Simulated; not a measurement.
Reactions of H$_{8}$N$_{2}$OSi$_{2}$, SMILES `N[SiH2]N[SiH2]O`.

Isolated molecules relaxed with PBE0-D4/def2-TZVP; ΔE leaves out vibrations. CCSD(T)/CBS adds triple-zeta CCSD(T) − MP2 to the extrapolated MP2 energy (def2 sets, frozen cores). This one scheme is used for every species. Functionals use def2-TZVPP. For Ge, Se outer-core shells are correlated without core-valence functions, which leaves a few kJ/mol of doubt a bond. Scalar relativity is left out up to krypton. Each species was taken in one conformer, which may not be the lowest.

```csv
reaction,CCSD(T)/CBS(def2) (kJ/mol)
`N[SiH2]N[SiH2]O` + SiH₄ → `O[SiH2]N[SiH2][SiH3]` + NH₃,65
`N[SiH2]N[SiH2]O` + `[SiH3][SeH]` → `O[SiH2][Se][SiH3]` + `N[SiH2]N`,1
`N[SiH2]N[SiH2]O` + `N[SiH](O)O` → `O[SiH2]N[SiH](O)O` + `N[SiH2]N`,-4
`N[SiH2]N[SiH2]O` + `CC(N)C=O` → `CC(N)[SiH2]N` + `O=CN[SiH2]O`,?
`N[SiH2]N[SiH2]O` + `N[SiH2][AlH2]` → `O[SiH2]N[SiH2][AlH2]` + `N[SiH2]N`,0
`N[SiH2]N[SiH2]O` + `CO[CH2][AlH][F]` → `COC[SiH2]O` + `N[SiH2][NH][AlH][F]`,?
`N[SiH2]N[SiH2]O` + `FCC[SiH3]` → `N[SiH2]CCF` + `O[SiH2]N[SiH3]`,?
`N[SiH2]N[SiH2]O` + `[SH][GeH3]` → `O[SiH2][S][GeH3]` + `N[SiH2]N`,3
`N[SiH2]N[SiH2]O` + `CC(=N)O` → `CC(=N)O[SiH2]O` + `N[SiH2]N`,-37
`N[SiH2]N[SiH2]O` + `O[SiH2]S` → `O[SiH2]O[SiH2]S` + `N[SiH2]N`,-54
```

Problem. Fill in the missing values. (Best estimate.)

Solution. The program gave: `N[SiH2]N[SiH2]O` + `CC(N)C=O` → `CC(N)[SiH2]N` + `O=CN[SiH2]O`: +37.1 kJ/mol; `N[SiH2]N[SiH2]O` + `CO[CH2][AlH][F]` → `COC[SiH2]O` + `N[SiH2][NH][AlH][F]`: -35.0 kJ/mol; `N[SiH2]N[SiH2]O` + `FCC[SiH3]` → `N[SiH2]CCF` + `O[SiH2]N[SiH3]`: +15.2 kJ/mol.

Largest T1 diagnostic: 0.015, for `O=CN[SiH2]O`.

Wall times of runs on species here (4 to 15 atoms): PBE0-D4/def2-TZVPP single point (26 runs), 0.45 to 4.9 s each on 2 to 4 threads, plus one NVIDIA H100 GPU for 3 of the runs; PBE0-D4/def2-TZVP vibrational analysis (14 runs), 7.5 s to 5.7 min each on 2 to 4 threads, plus one NVIDIA H100 GPU for one of the runs. They ran on various AMD EPYC, Arm Neoverse and Intel Xeon processors (where recorded). Some hosts and some GPUs were shared with other jobs. The program was a development build.
